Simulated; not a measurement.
The numbers below are computed, except where a source is named.
Rf0.75+, 103.25 electrons, occupied as [Rn] 5f14 6d(up 1, down 1) 7s(up 0.75, down 0.5) (fractional occupations, a model configuration).

Level of theory: scalar-relativistic Kohn-Sham, PBE, spin-polarised, spherical densities, finite nucleus; Fermi nuclear charge, rms radius 5.95 fm (estimated from 0.836 A^(1/3) + 0.57 fm) (a radial shooting solver on a logarithmic mesh with Libxc functionals).

Energy parts (eV):
part                       energy
total                 -1046568.10
kinetic                1308927.62
electron-nucleus      -2720679.10
Hartree                 381305.02
exchange-correlation    -16121.64

Orbitals (lengths in bohr, moments of r in powers of bohr; <r^-3> diverges for s and p1/2):
| orbital | occ. | eigenvalue (eV) | <r^-3> | <1/r> |
|---|---|---|---|---|
| 1s up | 1 | -157650.5 | - | 156.3 |
| 1s down | 1 | -157650.5 | - | 156.3 |
| 2s up | 1 | -30984.29 | - | 36.93 |
| 2s down | 1 | -30984.29 | - | 36.93 |
| 2p up | 3 | -24417.20 | 81660 | 28.35 |
| 2p down | 3 | -24417.20 | 81660 | 28.35 |
| 3s up | 1 | -8123.287 | - | 13.40 |
| 3s down | 1 | -8123.287 | - | 13.40 |
| 3p up | 3 | -6348.505 | 20810 | 11.05 |
| 3p down | 3 | -6348.505 | 20810 | 11.05 |
| 3d up | 5 | -5094.540 | 2028 | 10.07 |
| 3d down | 5 | -5094.539 | 2028 | 10.07 |
| 4s up | 1 | -2217.355 | - | 5.874 |
| 4s down | 1 | -2217.353 | - | 5.874 |
| 4p up | 3 | -1640.853 | 5831 | 4.963 |
| 4p down | 3 | -1640.851 | 5831 | 4.963 |
| 4d up | 5 | -1162.862 | 529.8 | 4.467 |
| 4d down | 5 | -1162.860 | 529.8 | 4.467 |
| 4f up | 7 | -692.1911 | 123.3 | 4.123 |
| 4f down | 7 | -692.1892 | 123.3 | 4.123 |
| 5s up | 1 | -528.8004 | - | 2.743 |
| 5s down | 1 | -528.7985 | - | 2.743 |
| 5p up | 3 | -341.6571 | 1557 | 2.302 |
| 5p down | 3 | -341.6550 | 1557 | 2.302 |
| 5d up | 5 | -174.6749 | 120.4 | 1.943 |
| 5d down | 5 | -174.6711 | 120.4 | 1.943 |
| 5f up | 7 | -22.6702 | 16.34 | 1.407 |
| 5f down | 7 | -22.6599 | 16.35 | 1.407 |
| 6s up | 1 | -82.3021 | - | 1.172 |
| 6s down | 1 | -82.2915 | - | 1.172 |
| 6p up | 3 | -38.5971 | 239.3 | 0.8878 |
| 6p down | 3 | -38.5643 | 239.7 | 0.8884 |
| 6d up | 1 | -6.9476 | 6.487 | 0.4990 |
| 6d down | 1 | -6.8119 | 6.556 | 0.5006 |
| 7s up | 0.75 | -10.3980 | - | 0.4000 |
| 7s down | 0.5 | -10.2185 | - | 0.3998 |

The highest occupied level is 6d down at -6.812 eV. The spin density at the nucleus is 137.1 e/bohr^3 (1s 0.4, 2s 0.1, 3s 0.1, 4s 0.0, 5s 0.1, 6s -0.7, 7s 137.1). Summed over all electrons, <r^2> = 73.78 bohr^2, which gives a Langevin (diamagnetic) susceptibility term of -58.4 x 10^-6 cm^3/mol.

Run time: the calculation behind this took 0.59 s of wall time on one thread (processor not recorded).
